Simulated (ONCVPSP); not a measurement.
nobelium: variants of one ONCV potential

Base potential:

nobelium, optimised norm-conserving Vanderbilt (ONCV), made with ONCVPSP 4.0.1 (PBE, fully relativistic). Core [Xe] 4f14 5d10, reference 5f14 6s2 6p6 7s2. Waves: 6s+7s: rc 2.20 bohr, ncon 3, nbas 6, qcut 4.2 1/bohr, 2 projectors; 6p: rc 2.25 bohr, ncon 4, nbas 8, qcut 6.5 1/bohr, 1 projector; d scattering state at 0.4 Ha: rc 1.85 bohr, ncon 5, nbas 10, qcut 5.3 1/bohr, 1 projector; 5f: rc 1.30 bohr, ncon 4, nbas 8, qcut 13 1/bohr, 3 projectors, debl 1.8 Ha. Local part: polynomial inside 1.10 bohr (lpopt 4, dvloc0 3 Ha). Core correction: Teter function, fcfact 2.5, rcfact 1.4.

Open shells are filled in proportion to 2j + 1.

In the d channel the program set the typed energies aside and used 0.050 Ha (j = l + 1/2; the other j can differ).

Cutoffs, loose and tight: the cutoffs (Ha) at which the residual kinetic energy of the hardest occupied pseudo-wave falls to 1 and 0.1 mHa per electron. They do not see the model core or the augmentation charge, which bear on the density cutoff. Test errors are all-electron minus pseudo excitation energies from the reference, over the configurations 5f14 6s2 6p6 7s1; 5f14 6s2 6p6 7s0; 5f13 6s2 6p6 7s0; 5f12 6s2 6p6 7s0. A dash means not determined; rows that change the core or the reference have their own tests. The largest error is taken over the tests solved by every variant that gives reliable tests at all: 5f13 6s2 6p6 7s0; 5f14 6s2 6p6 7s0; 5f14 6s2 6p6 7s1.

```tsv
change	outcome	cutoff, loose	cutoff, tight	bound ghosts	GHOST(+) flags above zero	largest test error (meV)
base	generated, projector energies reset by the program	69 Ha	76 Ha	none	s, p3/2	+74
s: qcut 2.8; p: qcut 4.4; d: qcut 3.6; f: qcut 8.7	generated, projector energies reset by the program	158 Ha	204 Ha	none	s, f7/2, f5/2	+118
s: qcut 3.1; p: qcut 4.8; d: qcut 3.9; f: qcut 9.6	generated, projector energies reset by the program	144 Ha	169 Ha	none	s, f7/2, f5/2	+112
s: qcut 3.6; p: qcut 5.5; d: qcut 4.5; f: qcut 11	generated, projector energies reset by the program	59 Ha	144 Ha	none	s	+97
s: qcut 3.9; p: qcut 6; d: qcut 4.9; f: qcut 12	generated, projector energies reset by the program	63 Ha	70 Ha	none	s, p3/2	+85
s: qcut 4.5; p: qcut 6.9; d: qcut 5.7; f: qcut 13.9	generated, projector energies reset by the program	74 Ha	82 Ha	none	s, p3/2	+66
s: qcut 4.9; p: qcut 7.6; d: qcut 6.2; f: qcut 15.2	generated, projector energies reset by the program	80 Ha	91 Ha	none	s, p3/2	+52
s: qcut 5.3; p: qcut 8.2; d: qcut 6.7; f: qcut 16.4	generated, projector energies reset by the program	85 Ha	96 Ha	none	s	+31
s: qcut 5.6; p: qcut 8.6; d: qcut 7; f: qcut 17.2	generated, projector energies reset by the program	82 Ha	94 Ha	none	s	+5.3
s: qcut 6; p: qcut 9.2; d: qcut 7.5; f: qcut 18.5	generated, projector energies reset by the program	109 Ha	126 Ha	none	s	+6.7
```

Time and hardware: 10 timed runs behind this took 8.3 to 9.2 s of wall time each (median 8.7 s), on one thread (processor not recorded).
